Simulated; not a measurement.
Input:

```yaml
crystal:
  periodic: [false, false, false]
  atoms:
    - { symbol: W, position_ang: [0.0, 0.0, 0.0] }
    - { symbol: H, position_ang: [0.8322, 0.0, 1.7303] }
    - { symbol: F, position_ang: [1.8273, 0.0, 0.9293] }
    - { symbol: H, position_ang: [0.0, 1.72, 0.0] }
    - { symbol: O, position_ang: [-1.94, 0.0, 0.0] }
    - { symbol: H, position_ang: [-2.2771, -0.1263, 0.9437] }
    - { symbol: H, position_ang: [0.0, -1.72, 0.0] }
    - { symbol: O, position_ang: [0.0, 0.0, -1.94] }
    - { symbol: H, position_ang: [0.5278, 0.7924, -2.2771] }
basis:
  gaussian: { orbitals: def2-SVP }
hamiltonian:
  xc: pbe
relax:
  f_tol: 0.15
  max_steps: 25
  restrain:
    - { distance: [1, 2], at: 2.12, k: 30.0 }
    - { distance: [0, 1], at: 1.72, k: 30.0 }
    - { distance: [0, 2], at: 1.85, k: 30.0 }
```

Run as:

```bash
$ dft run input.yaml --threads 2 --pin off --max-ram 3072MiB --backend cpu --events-out ev --progress --plain --runs-dir out
```

Hardware: 2 threads of Intel(R) Xeon(R) 6975P-C (Granite Rapids) (shared host).

Question: Roughly how long does this run take, and how much memory?

Answer: 26 s, with a peak of 0.2 GiB, for 20 ionic steps.
